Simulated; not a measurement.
Someone meant to run B3LYP/def2-SVP run with an electronic-structure code on BaCl, doublet, at a GFN2-xTB geometry (such geometries of metal compounds can be far from the true shape) (the spin is typed, not shown lowest) (core potentials on Ba).

Here is a job for the program.
Input:
```yaml
crystal:
  periodic: [false, false, false]
  atoms:
    - {symbol: Ba, position_ang: [-0.00000000, -0.00000000, -0.58554041]}
    - {symbol: Cl, position_ang: [0.00000000, 0.00000000, 1.92883900]}
basis:
  gaussian:
  orbitals: def2-SVP
hamiltonian:
  xc: b3lyp
magnetization: {spin_polarized: true, initial_magnetization: 1}
```

It wrote (shortened):

```
Error: YAML parse error: error: line 7 column 11: `gaussian:` is empty; name the basis at `orbitals`, or remove the key
 --> <input>:7:11
  |
5 |     - {symbol: Cl, position_ang: [0.00000000, 0.00000000, 1.92883900]}
6 | basis:
7 |   gaussian:
  |           ^ `gaussian:` is empty; name the basis at `orbitals`, or remove the key
8 |   orbitals: def2-SVP
9 | hamiltonian:
  |
```

Question: What went wrong, and how is it mended?

Answer: The block under gaussian lost its indent. The program stops before any SCF cycle: `Error: YAML parse error: error: line 7 column 11: 'gaussian:' is empty; name the basis at 'orbitals', or remove the key`. Mend: indent orbitals under gaussian.
Input:
```diff
   gaussian:
-  orbitals: def2-SVP
+    orbitals: def2-SVP
 hamiltonian:
```
The mended run converges to -485.60869 Eh.
